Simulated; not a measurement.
A nudged elastic band was laid between two geometries of CH$_{6}$OSn (9 atoms, charge 0, multiplicity 1).

All numbers below come from an electronic-structure code, RKS PBE-D4/def2-SVP.

| Item | Value |
| --- | --- |
| movable images | 5 |
| climbing image | yes |
| spring | 5.0 eV/Å² |
| optimiser | quadratic models (default) |
| start path | through a guess of the saddle point |
| force threshold | 0.03 eV/Å |
| iteration limit | 60 |
| end points | relaxed |

Initial state:

```xyz
9
Properties=species:S:1:pos:R:3
Sn 0.168 -0.067 0.034
H 0.304 -0.068 1.769
H 1.698 0.151 -0.735
O -0.824 1.595 -0.549
H -1.655 1.681 -0.044
C -0.871 -1.833 -0.676
H -1.847 -1.936 -0.164
H -1.035 -1.748 -1.767
H -0.258 -2.732 -0.468
```

Final state:

```xyz
9
Properties=species:S:1:pos:R:3
Sn 0.233 0.265 -1.374
H 1.216 -0.660 1.370
H 1.687 -0.062 1.248
O -1.209 1.576 -0.788
H -1.965 1.098 -0.390
C -0.909 -1.557 -0.738
H -1.454 -1.382 0.215
H -1.662 -1.791 -1.522
H -0.257 -2.446 -0.618
```

**Question.** What changes between the two ends?

**Answer.** Bonds broken: Sn1–H2, Sn1–H3. Bonds formed: H2–H3. CH6OSn becomes CH4OSn + H2.

**Question.** What energy profile does the band end with?

**Answer.** It converged. The highest image is number 3 of 0 to 6, 197.8 kJ/mol above the first end and 183.1 kJ/mol above the last; the last end lies 14.6 kJ/mol above the first. Beside the main top the profile has a ripple of under 15 meV (maxima at images 1, 3), which may be a very shallow well or noise. Neighbouring images differ by up to 2.0 eV, so the band resolves the path poorly. A vibrational analysis at the climbing image gives one clearly imaginary mode, 1131i cm⁻¹: a first-order saddle point. The orbitals stay closed-shell, which can raise the energy where a bond breaks towards radicals; this wasn't checked here.

```json
{"image": "0", "path coordinate (Å)": "0.00", "energy (kJ/mol)": "0.0", "Sn1–H2 (Å)": "1.74", "Sn1–H3 (Å)": "1.73", "H2–H3 (Å)": "2.87"}
{"image": "1", "path coordinate (Å)": "1.58", "energy (kJ/mol)": "1.0", "Sn1–H2 (Å)": "1.74", "Sn1–H3 (Å)": "1.73", "H2–H3 (Å)": "2.87"}
{"image": "2", "path coordinate (Å)": "3.16", "energy (kJ/mol)": "0.1", "Sn1–H2 (Å)": "1.74", "Sn1–H3 (Å)": "1.73", "H2–H3 (Å)": "2.89"}
{"image": "3", "path coordinate (Å)": "4.74", "energy (kJ/mol)": "197.8", "Sn1–H2 (Å)": "1.98", "Sn1–H3 (Å)": "1.75", "H2–H3 (Å)": "1.48"}
{"image": "4", "path coordinate (Å)": "6.19", "energy (kJ/mol)": "15.5", "Sn1–H2 (Å)": "2.99", "Sn1–H3 (Å)": "2.86", "H2–H3 (Å)": "0.77"}
{"image": "5", "path coordinate (Å)": "7.64", "energy (kJ/mol)": "15.7", "Sn1–H2 (Å)": "3.26", "Sn1–H3 (Å)": "3.07", "H2–H3 (Å)": "0.77"}
{"image": "6", "path coordinate (Å)": "9.09", "energy (kJ/mol)": "14.6", "Sn1–H2 (Å)": "3.06", "Sn1–H3 (Å)": "3.02", "H2–H3 (Å)": "0.77"}
```

**Question.** What is the geometry of the highest image?

**Answer.** 
```xyz
9
Properties=species:S:1:pos:R:3
Sn 0.413 -0.085 -0.552
H 0.039 -0.007 1.391
H 1.407 0.166 0.861
O -0.602 1.595 -1.077
H -1.425 1.632 -0.551
C -0.887 -1.853 -0.654
H -0.539 -2.580 0.103
H -1.929 -1.550 -0.449
H -0.796 -2.276 -1.670
```

The run took 98 s on 2 threads of Arm Neoverse V2 (shared host), peak memory 0.12 GiB.
